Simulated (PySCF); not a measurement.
PySCF job for Si(Cl)(F)2(NCO) (CClF₂NOSi), SMILES O=C=N[Si](F)(F)Cl, B3LYP/def2-TZVP. Coordinates come from a B3LYP-D3(BJ)/def2-SVP optimisation. The structure was generated by enumeration, and PubChem lists no compound with its InChIKey, so it may never have been made. The values are those of a single conformer.

```python
import numpy as np
from pyscf import gto, scf, dft, lo
from pyscf.data import radii
from pyscf.prop.polarizability import rks as pol

mol = gto.M(
    atom='''
    O     0.42565459    3.45530115   -0.00000000
    C     0.15461939    2.32234189    0.00000001
    N    -0.13626034    1.15527959   -0.00000000
    Si   -0.36972528   -0.51054649    0.00000000
    F    -1.21825294   -0.93251538    1.29049643
    F    -1.21825294   -0.93251537   -1.29049644
    Cl    1.39562213   -1.51355824   -0.00000000
    ''',
    basis='def2-TZVP',
    charge=0,
    spin=0,
    symmetry=True,
    max_memory=1600,
    verbose=4,
)
mf = dft.RKS(mol, xc='b3lyp').density_fit(auxbasis='def2-universal-jkfit')
mf.grids.level = 3
mf.conv_tol = 1e-10
mf.max_cycle = 100
mf.kernel()
mf.analyze()

# [left out here: the lines that compute and print the populations, bond orders and multipoles]
```

Output:

```
PySCF version 2.14.0

[INPUT] verbose = 4
[INPUT] num. atoms = 7
[INPUT] num. electrons = 70
[INPUT] charge = 0
[INPUT] spin (= nelec alpha-beta = 2S) = 0
[INPUT] symmetry True subgroup None
[INPUT] Mole.unit = angstrom
[INPUT] Symbol           X                Y                Z      unit          X                Y                Z       unit  Magmom
[INPUT]  1 O      0.425654590000   3.455301150000   0.000000000000 AA    0.804370598764   6.529572851395   0.000000000000 Bohr   0.0
[INPUT]  2 C      0.154619390000   2.322341890000   0.000000010000 AA    0.292188300647   4.388590139705   0.000000018897 Bohr   0.0
[INPUT]  3 N     -0.136260340000   1.155279590000   0.000000000000 AA   -0.257494724240   2.183162022400   0.000000000000 Bohr   0.0
[INPUT]  4 Si    -0.369725280000  -0.510546490000   0.000000000000 AA   -0.698679520528  -0.964793039958   0.000000000000 Bohr   0.0
[INPUT]  5 F     -1.218252940000  -0.932515380000   1.290496430000 AA   -2.302164407046  -1.762198675145   2.438684817429 Bohr   0.0
[INPUT]  6 F     -1.218252940000  -0.932515370000  -1.290496440000 AA   -2.302164407046  -1.762198656247  -2.438684836326 Bohr   0.0
[INPUT]  7 Cl     1.395622130000  -1.513558240000   0.000000000000 AA    2.637343599082  -2.860210547179   0.000000000000 Bohr   0.0

nuclear repulsion = 433.913955822846
point group symmetry = Cs
symmetry origin: [ 1.34980443e-09 -5.39921936e-10 -8.09882701e-10]
symmetry axis x: [1.00000000e+00 4.65748818e-10 3.55130882e-09]
symmetry axis y: [-4.65748820e-10  1.00000000e+00  6.47323745e-10]
symmetry axis z: [-3.55130881e-09 -6.47324050e-10  1.00000000e+00]
num. orbitals of irrep A' = 144
num. orbitals of irrep A" = 85
number of shells = 81
number of NR pGTOs = 356
number of NR cGTOs = 229
basis = def2-TZVP
ecp = {}


[settings echo left out]
init E= -1118.88918169452
HOMO (A') = -0.358982796996204  LUMO (A') = -0.0343946183876829  gap/eV = 8.83249
cycle= 1 E= -1117.72067966374  delta_E= 1.17  |g|=  1.1  |ddm|= 2.81
HOMO (A") = -0.288423373514988  LUMO (A') = -0.024195033991167  gap/eV = 7.19002
cycle= 2 E= -1117.10288918078  delta_E= 0.618  |g|=  2.2  |ddm|= 1.49
HOMO (A') = -0.325936511054107  LUMO (A") = -0.0142003118139264  gap/eV = 8.48277
cycle= 3 E= -1117.87968994537  delta_E= -0.777  |g|= 0.466  |ddm|= 1.08
HOMO (A') = -0.343638810809622  LUMO (A") = -0.0163654131077635  gap/eV = 8.90556
cycle= 4 E= -1117.92191252491  delta_E= -0.0422  |g|= 0.0907  |ddm|= 0.26
HOMO (A') = -0.346153200111519  LUMO (A') = -0.0192114990383306  gap/eV = 8.89654
cycle= 5 E= -1117.92322930887  delta_E= -0.00132  |g|= 0.0348  |ddm|= 0.0622
HOMO (A') = -0.344917893923003  LUMO (A') = -0.0175641822104074  gap/eV = 8.90775
cycle= 6 E= -1117.92347017226  delta_E= -0.000241  |g|= 0.00882  |ddm|= 0.0251
HOMO (A') = -0.344207715842948  LUMO (A') = -0.017011676183698  gap/eV = 8.90346
cycle= 7 E= -1117.92348524538  delta_E= -1.51e-05  |g|= 0.00354  |ddm|= 0.00579
HOMO (A') = -0.344432361733367  LUMO (A') = -0.0170920343618336  gap/eV = 8.90738
cycle= 8 E= -1117.92348720321  delta_E= -1.96e-06  |g|= 0.000644  |ddm|= 0.00175
HOMO (A') = -0.344433449774719  LUMO (A') = -0.0171207948642746  gap/eV = 8.90663
cycle= 9 E= -1117.92348729001  delta_E= -8.68e-08  |g|= 0.000146  |ddm|= 0.00047
HOMO (A') = -0.344430014823511  LUMO (A') = -0.017113524425078  gap/eV = 8.90674
cycle= 10 E= -1117.92348729431  delta_E= -4.3e-09  |g|= 2.86e-05  |ddm|= 9.39e-05
HOMO (A') = -0.34443201028522  LUMO (A') = -0.0171158332919345  gap/eV = 8.90673
cycle= 11 E= -1117.92348729446  delta_E= -1.5e-10  |g|= 7.83e-06  |ddm|= 1.98e-05
HOMO (A') = -0.34443166434676  LUMO (A') = -0.0171151941591332  gap/eV = 8.90673
cycle= 12 E= -1117.92348729447  delta_E= -1.39e-11  |g|= 2.26e-06  |ddm|= 7.68e-06
HOMO (A') = -0.344431724270647  LUMO (A') = -0.0171153196076763  gap/eV = 8.90673
Extra cycle  E= -1117.92348729447  delta_E= 1.82e-12  |g|= 4.1e-06  |ddm|= 3.68e-06
converged SCF energy = -1117.92348729447
**** SCF Summaries ****
Total Energy =                       -1117.923487294470533
Nuclear Repulsion Energy =             433.913955822845537
One-electron Energy =                -2407.855300363315109
Two-electron Energy =                  856.017857245998925
Two-electron Coulomb Energy =          947.273279386203285
DFT Exchange-Correlation Energy =      -91.255422140204388
HOMO-LUMO gap [eV] =                     8.906733037962615
Wave-function symmetry = A'
occupancy for each irrep:     A'   A"
                              25   10
**** MO energy ****
MO #1 (A' #1), energy= -101.554166915575 occ= 2
MO #2 (A' #2), energy= -66.2589836915693 occ= 2
MO #3 (A" #1), energy= -24.7118244511301 occ= 2
MO #4 (A' #3), energy= -24.7118189708869 occ= 2
MO #5 (A' #4), energy= -19.2092958509432 occ= 2
MO #6 (A' #5), energy= -14.3691531627466 occ= 2
MO #7 (A' #6), energy= -10.3519310491826 occ= 2
MO #8 (A' #7), energy= -9.48794622587039 occ= 2
MO #9 (A' #8), energy= -7.24711332324503 occ= 2
MO #10 (A" #2), energy= -7.24184809120748 occ= 2
[...]
pop of  1 C 3px           0.00627
pop of  1 C 3py           0.01949
pop of  1 C 3pz           0.00532
pop of  1 C 4px           0.00031
pop of  1 C 4py           0.00156
pop of  1 C 4pz           0.00018
pop of  1 C 3dxy          0.00527
pop of  1 C 3dyz          0.00597
pop of  1 C 3dz^2         0.00059
pop of  1 C 3dxz          0.00031
pop of  1 C 3dx2-y2       0.00273
pop of  1 C 4dxy          0.00031
pop of  1 C 4dyz          0.00029
pop of  1 C 4dz^2         0.00007
pop of  1 C 4dxz          0.00002
pop of  1 C 4dx2-y2       0.00023
pop of  1 C 4f-3          0.00249
pop of  1 C 4f-2          0.00019
pop of  1 C 4f-1          0.00188
pop of  1 C 4f+0          0.00056
pop of  1 C 4f+1          0.00020
pop of  1 C 4f+2          0.00074
pop of  1 C 4f+3          0.00222
pop of  2 N 1s            1.99991
pop of  2 N 2s            1.25398
pop of  2 N 3s            0.00611
pop of  2 N 4s            0.00187
pop of  2 N 5s            0.00022
pop of  2 N 2px           1.47259
pop of  2 N 2py           1.28905
pop of  2 N 2pz           1.47865
pop of  2 N 3px           0.00632
pop of  2 N 3py           0.00319
pop of  2 N 3pz           0.00585
pop of  2 N 4px           0.00051
pop of  2 N 4py           0.00283
pop of  2 N 4pz           0.00034
pop of  2 N 3dxy          0.00125
pop of  2 N 3dyz          0.00036
pop of  2 N 3dz^2         0.00178
pop of  2 N 3dxz          0.00025
pop of  2 N 3dx2-y2       0.00429
pop of  2 N 4dxy          0.00046
pop of  2 N 4dyz          0.00042
pop of  2 N 4dz^2         0.00021
pop of  2 N 4dxz          0.00008
pop of  2 N 4dx2-y2       0.00048
pop of  2 N 4f-3          0.00139
pop of  2 N 4f-2          0.00011
pop of  2 N 4f-1          0.00090
pop of  2 N 4f+0          0.00042
pop of  2 N 4f+1          0.00011
pop of  2 N 4f+2          0.00059
pop of  2 N 4f+3          0.00120
pop of  3 Si 1s           1.99999
pop of  3 Si 2s           1.99964
pop of  3 Si 3s           0.72334
pop of  3 Si 4s           0.01346
pop of  3 Si 5s           0.00070
pop of  3 Si 2px          1.99988
pop of  3 Si 2py          1.99988
pop of  3 Si 2pz          1.99988
pop of  3 Si 3px          0.53584
pop of  3 Si 3py          0.56777
pop of  3 Si 3pz          0.46484
pop of  3 Si 4px          0.01744
pop of  3 Si 4py          0.01167
pop of  3 Si 4pz          0.01410
pop of  3 Si 5px          0.00179
pop of  3 Si 5py          0.00255
pop of  3 Si 5pz          0.00301
pop of  3 Si 6px          0.00014
pop of  3 Si 6py          0.00028
pop of  3 Si 6pz          0.00026
pop of  3 Si 3dxy         0.01624
pop of  3 Si 3dyz         0.01605
pop of  3 Si 3dz^2        0.01535
pop of  3 Si 3dxz         0.01317
pop of  3 Si 3dx2-y2      0.01407
pop of  3 Si 4dxy         0.00438
pop of  3 Si 4dyz         0.00365
pop of  3 Si 4dz^2        0.00515
pop of  3 Si 4dxz         0.00543
pop of  3 Si 4dx2-y2      0.00411
pop of  3 Si 4f-3         0.00130
pop of  3 Si 4f-2         0.00097
pop of  3 Si 4f-1         0.00052
pop of  3 Si 4f+0         0.00222
pop of  3 Si 4f+1         0.00144
pop of  3 Si 4f+2         0.00140
pop of  3 Si 4f+3         0.00141
pop of  4 F 1s            1.99996
pop of  4 F 2s            1.84283
pop of  4 F 3s            0.00264
pop of  4 F 4s            0.00053
pop of  4 F 5s            0.00007
pop of  4 F 2px           1.87778
pop of  4 F 2py           1.91178
pop of  4 F 2pz           1.82869
pop of  4 F 3px           0.00154
pop of  4 F 3py           0.00169
pop of  4 F 3pz           0.00070
pop of  4 F 4px           0.00054
pop of  4 F 4py           0.00030
pop of  4 F 4pz           0.00106
pop of  4 F 3dxy          0.00095
pop of  4 F 3dyz          0.00191
pop of  4 F 3dz^2         0.00275
pop of  4 F 3dxz          0.00339
pop of  4 F 3dx2-y2       0.00091
pop of  4 F 4dxy          0.00016
pop of  4 F 4dyz          0.00032
pop of  4 F 4dz^2         0.00047
pop of  4 F 4dxz          0.00061
pop of  4 F 4dx2-y2       0.00016
pop of  4 F 4f-3          0.00001
pop of  4 F 4f-2          0.00006
pop of  4 F 4f-1          0.00005
pop of  4 F 4f+0          0.00006
pop of  4 F 4f+1          0.00012
pop of  4 F 4f+2          0.00006
pop of  4 F 4f+3          0.00001
pop of  5 F 1s            1.99996
pop of  5 F 2s            1.84283
pop of  5 F 3s            0.00264
pop of  5 F 4s            0.00053
pop of  5 F 5s            0.00007
pop of  5 F 2px           1.87778
pop of  5 F 2py           1.91178
pop of  5 F 2pz           1.82869
pop of  5 F 3px           0.00154
pop of  5 F 3py           0.00169
pop of  5 F 3pz           0.00070
pop of  5 F 4px           0.00054
pop of  5 F 4py           0.00030
pop of  5 F 4pz           0.00106
pop of  5 F 3dxy          0.00095
pop of  5 F 3dyz          0.00191
pop of  5 F 3dz^2         0.00275
pop of  5 F 3dxz          0.00339
pop of  5 F 3dx2-y2       0.00091
pop of  5 F 4dxy          0.00016
pop of  5 F 4dyz          0.00032
pop of  5 F 4dz^2         0.00047
pop of  5 F 4dxz          0.00061
pop of  5 F 4dx2-y2       0.00016
pop of  5 F 4f-3          0.00001
pop of  5 F 4f-2          0.00006
pop of  5 F 4f-1          0.00005
pop of  5 F 4f+0          0.00006
pop of  5 F 4f+1          0.00012
pop of  5 F 4f+2          0.00006
pop of  5 F 4f+3          0.00001
pop of  6 Cl 1s           1.99999
pop of  6 Cl 2s           1.99969
pop of  6 Cl 3s           1.85317
pop of  6 Cl 4s           0.00182
pop of  6 Cl 5s           0.00020
pop of  6 Cl 2px          1.99990
pop of  6 Cl 2py          1.99991
pop of  6 Cl 2pz          1.99992
pop of  6 Cl 3px          1.62780
pop of  6 Cl 3py          1.82236
pop of  6 Cl 3pz          1.91026
pop of  6 Cl 4px          0.00259
pop of  6 Cl 4py          0.00143
pop of  6 Cl 4pz          0.00094
pop of  6 Cl 5px          0.00061
pop of  6 Cl 5py          0.00029
pop of  6 Cl 5pz          0.00011
pop of  6 Cl 6px          0.00017
pop of  6 Cl 6py          0.00009
pop of  6 Cl 6pz          0.00007
pop of  6 Cl 3dxy         0.01004
pop of  6 Cl 3dyz         0.00134
pop of  6 Cl 3dz^2        0.00413
pop of  6 Cl 3dxz         0.00347
pop of  6 Cl 3dx2-y2      0.00666
pop of  6 Cl 4dxy         0.00051
pop of  6 Cl 4dyz         0.00013
pop of  6 Cl 4dz^2        0.00021
pop of  6 Cl 4dxz         0.00037
pop of  6 Cl 4dx2-y2      0.00049
pop of  6 Cl 4f-3         0.00089
pop of  6 Cl 4f-2         0.00021
pop of  6 Cl 4f-1         0.00015
pop of  6 Cl 4f+0         0.00017
pop of  6 Cl 4f+1         0.00042
pop of  6 Cl 4f+2         0.00010
pop of  6 Cl 4f+3         0.00042
 [note: PySCF takes these on meta-Lowdin orbitals]
 ** Mulliken atomic charges  **
charge of    0O =     -0.32208
charge of    1C =      0.53641
charge of    2N =     -0.53571
charge of    3Si =      1.53668
charge of    4F =     -0.48212
charge of    5F =     -0.48212
charge of    6Cl =     -0.25106
Dipole moment(X, Y, Z, Debye):  0.57820, -0.10740,  0.00000
Mulliken charges [-0.1794  0.2956 -0.2221  0.8577 -0.285  -0.285  -0.1818] spin [0. 0. 0. 0. 0. 0. 0.]
lowdin charges [ 0.2154 -0.3056  0.0885 -0.3799  0.0392  0.0392  0.3032] spin [0. 0. 0. 0. 0. 0. 0.]
meta_lowdin charges [-0.3221  0.5364 -0.5357  1.5367 -0.4821 -0.4821 -0.2511] spin [0. 0. 0. 0. 0. 0. 0.]
IAO charges [-0.3369  0.5805 -0.6241  1.6967 -0.518  -0.518  -0.2802] spin [0. 0. 0. 0. 0. 0. 0.]
bond order O1-C2: Mayer 2.137, Wiberg (Lowdin) 2.861
bond order O1-N3: Mayer 0.202, Wiberg (Lowdin) 0.287
bond order C2-N3: Mayer 2.023, Wiberg (Lowdin) 2.421
bond order C2-Si4: Mayer 0.051, Wiberg (Lowdin) 0.291
bond order N3-Si4: Mayer 1.143, Wiberg (Lowdin) 1.335
bond order Si4-F5: Mayer 1.154, Wiberg (Lowdin) 1.725
bond order Si4-F6: Mayer 1.154, Wiberg (Lowdin) 1.725
bond order Si4-Cl7: Mayer 1.236, Wiberg (Lowdin) 1.875
dipole / D [ 0.5782 -0.1074  0.    ] traceless quadrupole (Buckingham) / D A [[ 2.9936 -3.5585 -0.    ]
 [-3.5585 -4.535   0.    ]
 [-0.      0.      1.5414]]
ESP charges [-0.3211  0.5423 -0.2959  0.4985 -0.1762 -0.1762 -0.0715]
Isotropic polarizability 51.5957525156
Polarizability anisotropy 32.1661152592
```

Self-consistency was reached.

Cost: about 110 core-seconds (a rough figure).
